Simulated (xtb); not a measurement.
Here is a job for xtb.
```
$ xtb mol.xyz --gfn 0 --etemp 1000 --json

# file mol.xyz
3

Si    -0.02306863    -0.00441753     1.20707901
Br     0.95296278    -1.45162520    -0.22860751
Br    -0.94373533     1.45339221    -0.25422409
```

Problem. What does this run give for the HOMO-LUMO gap, total energy (a free energy at this electronic temperature)?

Solution. 
- HOMO-LUMO gap: 1.41 eV
- total energy (a free energy at this electronic temperature): -9.0657 Eh
